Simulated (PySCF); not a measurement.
A PySCF script (with the pyscf-properties extension) for the NMR shieldings of `C=C(C)OCOBN`, C4H10BNO2, on a GFN2-xTB geometry:

```python
import basis_set_exchange as bse
import numpy as np
from pyscf import gto, dft
from pyscf.prop import nmr

atoms = """
C    -1.515724    1.034027   -0.665943
C    -1.265464   -0.029702    0.081826
C    -2.110152   -1.268356    0.098797
O    -0.210309   -0.165558    0.956596
C     0.625525    0.935506    1.172489
O     1.402173    1.308660    0.083857
B     2.204254    0.442032   -0.602735
N     2.304117   -0.916694   -0.310553
H    -0.880818    1.900063   -0.684681
H    -2.374856    1.049247   -1.310316
H    -2.908329   -1.194013   -0.632008
H    -2.539995   -1.411016    1.088925
H    -1.493662   -2.136720   -0.125404
H     1.262486    0.634585    2.018984
H     0.028199    1.816656    1.457930
H     2.822189    0.923965   -1.470998
H     2.890263   -1.552641   -0.819081
H     1.751343   -1.363726    0.401380
"""
names = dict.fromkeys(["C", "O", "B", "N", "H"], "pcSseg-1")
basis = {el: gto.basis.parse(bse.get_basis(n, elements=[el], fmt="nwchem")) for el, n in names.items()}
mol = gto.M(atom=atoms, basis=basis, charge=0, verbose=0)
mf = dft.RKS(mol, xc="PBE0")
mf.grids.level = 2
mf.grids.alignment = dft.numint.BLKSIZE   # the property module wants whole blocks of grid points
mf.conv_tol = 1e-9
mf.kernel()

calc = nmr.RKS(mf)   # GIAO
C = mf.mo_coeff
Co = C[:, mf.mo_occ > 0]
resp = mf.gen_response(singlet=True, hermi=2)
def vind(x):   # induced exchange potential for any number of trial vectors
    d = np.einsum("pi,xij,qj->xpq", C, 2 * x.reshape(-1, C.shape[1], Co.shape[1]), Co, optimize=True)
    return np.einsum("xpq,pi,qj->xij", resp(d - d.transpose(0, 2, 1)), C, Co, optimize=True).ravel()
mo1, _ = nmr.rhf.solve_mo1(calc, with_cphf=vind)
sigma = calc.kernel(mo1)
for i, s in enumerate(sigma):   # ppm
    w = np.linalg.eigvalsh((s + s.T) / 2)
    print("%2d %-2s iso %8.1f  s11 %8.1f  s22 %8.1f  s33 %8.1f" % (i, mol.atom_pure_symbol(i), w.mean(), *w))
```

Q: What does it print?

A: 
```
 0 C  iso     95.7  s11      6.8  s22    114.9  s33    165.3
 1 C  iso     22.1  s11    -89.5  s22     53.1  s33    102.6
 2 C  iso    162.8  s11    142.8  s22    156.2  s33    189.4
 3 O  iso    162.2  s11     88.1  s22    140.5  s33    257.9
 4 C  iso     97.2  s11     69.0  s22    100.2  s33    122.6
 5 O  iso    192.0  s11     94.0  s22    168.5  s33    313.5
 6 B  iso     75.2  s11     46.0  s22     77.1  s33    102.7
 7 N  iso    183.4  s11    109.8  s22    210.9  s33    229.6
 8 H  iso     27.2  s11     23.7  s22     26.2  s33     31.7
 9 H  iso     27.4  s11     24.9  s22     26.6  s33     30.6
10 H  iso     30.0  s11     25.9  s22     28.9  s33     35.3
11 H  iso     29.6  s11     26.0  s22     27.6  s33     35.3
12 H  iso     29.8  s11     25.6  s22     28.9  s33     34.9
13 H  iso     26.0  s11     21.8  s22     25.9  s33     30.4
14 H  iso     26.2  s11     22.2  s22     26.0  s33     30.2
15 H  iso     27.7  s11     24.8  s22     27.4  s33     30.8
16 H  iso     28.6  s11     23.9  s22     24.8  s33     37.0
17 H  iso     28.1  s11     21.6  s22     28.0  s33     34.8
```

These numbers come from an equivalent density-fitted implementation of the same equations, which agrees with the script to about 0.01 ppm for H and up to a few tenths of a ppm for heavy atoms, so last digits may differ.

Size and cost of the density-fitted run: 186 basis functions, 100 s wall time on 1 thread of an Intel Xeon, shared host; peak memory 0.83 GiB.
